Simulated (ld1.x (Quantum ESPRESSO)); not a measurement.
# Pseudopotential generation for Au (Z = 79): ultrasoft, PBE, scalar-relativistic.

Au (Z = 79), ultrasoft, made with ld1.x (Quantum ESPRESSO) 7.5 (PBE, scalar-relativistic). Core [Kr] 4d10, reference 4f14 5s2 5p6 5d9 6s2 6p0. Waves: 5s (bound): rcut 1.35, rcutus 1.70 bohr; 6s (bound): rcut 1.35, rcutus 1.70 bohr; 5p (bound): rcut 1.45, rcutus 1.65 bohr; 6p (bound, empty): rcut 1.45, rcutus 1.65 bohr; 5d (bound): rcut 1.15, rcutus 1.25 bohr; 5d channel at 1.65 Ry: rcut 1.15, rcutus 1.25 bohr; 4f (bound): rcut 0.50, rcutus 0.60 bohr; 4f channel at -2.95 Ry: rcut 0.50, rcutus 0.60 bohr. Local part: all-electron potential smoothed inside 0.60 bohr (lloc = -1). Core correction: Bessel-smoothed model core, default radius (core density twice the valence density). Augmentation charge: built from norm-conserving waves at rcut, not smoothed further.

All-electron outer shells of the reference configuration (PBE, scalar-relativistic, ld1.x):

```csv
shell,level (eV),outermost node (bohr),outermost maximum (bohr)
4p,-549.45,0.22,0.40
4d,-328.94,0.20,0.41
5s,-111.29,0.48,0.84
4f,-84.16,–,0.37
5p,-62.53,0.52,0.96
5d,-8.95,0.56,1.20
6s,-6.66,1.11,2.27
6p,-1.10,1.31,3.38
```

Q: Is the overlap operator S = 1 + Σ q|β⟩⟨β| positive definite (Bessel basis up to 400 Ry)?

A: No: its lowest eigenvalue is -0.858, in the p channel, so the generalised eigenproblem breaks down once the basis is large enough.

Q: Tests: 4f14 5s2 5p6 5d10 6s1 6p0; 4f14 5s2 5p6 5d10 6s0 6p0; 4f14 5s2 5p6 5d9 6s0 6p0; 4f14 5s2 5p6 5d9 6s1 6p0; 4f14 5s2 5p5 5d10 6s1 6p0; 4f14 5s2 5p6 5d8 6s0 6p0; 4f14 5s2 5p6 5d7 6s0 6p0. Which has the largest error in its energy relative to the reference configuration, and how large is it?

A: 4f14 5s2 5p6 5d8 6s0 6p0, with +4440 meV (all-electron minus pseudo) on +62.80 eV.

A Bessel basis up to 400 Ry misses an occupied level by 0.21 Ry, so cutoffs and ghosts were not judged. Its overlap operator is not positive definite in a basis up to 400 Ry (lowest eigenvalue s -0.40, p -0.86), so the file is unfit for use: the generalised eigenproblem breaks down once the basis is large enough, and its test numbers describe a broken file. The potential misses its own reference levels by up to 2.8 eV, so it is not fit for use.

Timing: the run behind this took 2.9 s of wall time on one thread (processor not recorded).
